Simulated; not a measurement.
System: C2Si, charge 0, multiplicity 1. SMILES: [C][C][Si]
Coordinates optimised at B3LYP-D3(BJ)/def2-TZVP:
```xyz
3

Si     0.0000     0.0000    -1.0755
C      0.0000     0.0000     0.6164
C      0.0000     0.0000     1.8931
```

Property: vertical ionisation energy (to the doublet state of charge +1; each state is the SCF solution reached for its spin; the UHF <S^2> is 1.56 for the doublet (pure: 0.75); for the doublet T1 is 0.086; for the singlet the Hartree-Fock reference is unstable and T1 is 0.020), in eV. Cores are frozen in MP2, double hybrids, RPA and coupled cluster. Open shells: UHF or UKS. Spin-orbit coupling is left out. Non-relativistic. 

```
level                    program  vertical ionisation energy (eV)
-----------------------  -------  -------------------------------
SVWN5/def2-TZVPD         unnamed                             9.88
PBE/def2-TZVPD           unnamed                             9.70
PBE0/def2-TZVPD          unnamed                                ?
CAM-B3LYP/def2-TZVPD     unnamed                             9.89
CCSD/aug-cc-pV(D+d)Z     unnamed                                ?
CCSD(T)/aug-cc-pV(T+d)Z  unnamed                             9.78
```

### Question
Fill in the missing entries.

### Answer

- PBE0/def2-TZVPD, vertical ionisation energy (eV): 9.76
- CCSD/aug-cc-pV(D+d)Z, vertical ionisation energy (eV): 9.45
